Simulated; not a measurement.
A run on CH$_{5}$GaOSn with other settings.

```yaml
crystal:
  periodic: [false, false, false]
  atoms:
    - {symbol: O, position_ang: [2.958294, -0.590934, -0.319061]}
    - {symbol: C, position_ang: [2.059235, 0.073277, -0.410127]}
    - {symbol: Ga, position_ang: [0.210647, 1.189347, -0.499607]}
    - {symbol: Sn, position_ang: [-1.242782, -0.752060, 0.521757]}
    - {symbol: H, position_ang: [0.188423, 1.383872, -2.057723]}
    - {symbol: H, position_ang: [0.654691, 2.356795, 0.452161]}
    - {symbol: H, position_ang: [-2.883514, -0.279569, 0.634658]}
    - {symbol: H, position_ang: [-1.201007, -2.182334, -0.421327]}
    - {symbol: H, position_ang: [-0.743997, -1.198414, 2.099269]}
basis:
  gaussian: {orbitals: def2-TZVPP}
hamiltonian: {xc: {name: CAM-B3LYP}, dispersion: d3bjatm}
output: {forces: true}
```

```sh
$ dft run in.yaml --threads 4 --pin off --events-out ev --progress --plain --max-ram 10444MiB
```

It prints (some lines left out):

```
Functional definition: CAM-B3LYP
1461 factors; their error is unknown
341 factors; integrals over basis functions are off by at most 1.2e-5 eV
mean field evaluation 1: about -61374.5754 eV, gradient 4.0e1 eV
mean field evaluation 2: about -61371.4886 eV, gradient 6.1e1 eV
mean field evaluation 4: about -61376.6261 eV, gradient 3.3e0 eV
mean field evaluation 8: about -61376.6346 eV, gradient 2.7e-2 eV
mean field evaluation 16: about -61376.8351 eV, gradient 8.1e-5 eV
mean field -61376.83510088 eV, -2255.5570872443 hartree, gradient 4.2e-5 eV, S^2 0.000000; 0 other end points of the search recorded, 0 dependent functions left out
reference -61376.83526098 eV, -2255.5570931280 hartree; 36, 36 occupied and 194, 194 virtual orbitals, 1461 factors
Total energy: -61377.01278083 eV, -2255.5636168618 hartree
Atom 0 at     2.958294    -0.590934    -0.319061 Å, force    -0.431041     0.330248    -0.048552 eV/Å
Atom 1 at     2.059235     0.073277    -0.410127 Å, force     0.623241    -0.415648     0.046091 eV/Å
Atom 2 at     0.210647     1.189347    -0.499607 Å, force    -0.160622     0.118778    -0.017256 eV/Å
Atom 3 at    -1.242782    -0.752060     0.521757 Å, force    -0.049110     0.027047    -0.001348 eV/Å
Atom 4 at     0.188423     1.383872    -2.057723 Å, force     0.006911    -0.002647     0.137054 eV/Å
Atom 5 at     0.654691     2.356795     0.452161 Å, force    -0.036544    -0.092576    -0.094330 eV/Å
Atom 6 at    -2.883514    -0.279569     0.634658 Å, force     0.070296    -0.037535     0.001954 eV/Å
Atom 7 at    -1.201007    -2.182334    -0.421327 Å, force    -0.001401     0.058217     0.043627 eV/Å
Atom 8 at    -0.743997    -1.198414     2.099269 Å, force    -0.021730     0.014115    -0.067241 eV/Å
Dipole moment:     0.418984    -0.030485    -0.065742 e Å
```

Run time 2.8 s (4 threads of an Intel Xeon 6975P-C on a shared host); peak host memory 0.8 GiB.
